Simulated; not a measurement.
Results of a calculation; reference values are marked as such.
Ionisation ladder of dysprosium, from Dy XLVI to Dy LVIII. Each ion is in the ground configuration listed by NIST, and IE = E(next ion) - E(this ion). Level of theory: scalar-relativistic Kohn-Sham, PBE, spin-polarised, spherical densities, point nucleus; open shells are filled with parallel spins first (spin-orbit coupling, left out, can overturn this in heavy ions) (a radial shooting solver on a logarithmic mesh with Libxc functionals).

| species | configuration | E (hartree) | IE, Delta-SCF (eV) | <r> HOMO (bohr) | IE, NIST (eV) | kind | error (eV) |
|---|---|---|---|---|---|---|---|
| Dy XLVI | [Ar] 3d3 | -10439.8680 | 3711.3 | 0.193 | 3725 | theory | -13.7 |
| Dy XLVII | [Ar] 3d2 | -10303.4819 | 3828.9 | 0.191 | 3852 | theory | -23.1 |
| Dy XLVIII | [Ar] 3d1 | -10162.7722 | 3947.2 | 0.190 | 3970 | theory | -22.8 |
| Dy XLIX | [Ar] | -10017.7137 | 4368.8 | 0.213 | 4303 | theory | +65.8 |
| Dy L | [Ne] 3s2 3p5 | -9857.1636 | 4472.8 | 0.212 | 4407 | theory | +65.8 |
| Dy LI | [Ne] 3s2 3p4 | -9692.7908 | 4575.3 | 0.211 | 4523 | theory | +52.3 |
| Dy LII | [Ne] 3s2 3p3 | -9524.6524 | 4711.2 | 0.209 | 4629 | theory | +82.2 |
| Dy LIII | [Ne] 3s2 3p2 | -9351.5183 | 4818.0 | 0.208 | 4945 | theory | -127.0 |
| Dy LIV | [Ne] 3s2 3p1 | -9174.4609 | 4923.1 | 0.207 | 5066 | theory | -142.9 |
| Dy LV | [Ne] 3s2 | -8993.5409 | 5313.4 | 0.212 | 5296 | theory | +17.4 |
| Dy LVI | [Ne] 3s1 | -8798.2757 | 5428.3 | 0.211 | 5412 | theory | +16.3 |
| Dy LVII | [Ne] | -8598.7879 | 12342.0 | 0.0778 | 12081 | theory | +261.0 |
| Dy LVIII | [He] 2s2 2p5 | -8145.2276 | 12629.3 | 0.0773 | 12370 | theory | +259.3 |

Reference values: NIST Atomic Spectra Database (exp. = measured, semi-emp. = semi-empirical, theory = theoretical value adopted there). The ionisation energy per charge of the ion left behind rises most, in proportion, at Dy LVII ([Ne]), from 96.935 to 216.53 eV. Open shells are spherical and high-spin; term and fine-structure splittings are not resolved. Spin-orbit splitting is averaged out at the scalar-relativistic level.

Run times: 14 timed runs behind this took 0.09 to 3.6 s of wall time each (median 0.12 s), on one thread (processor not recorded).
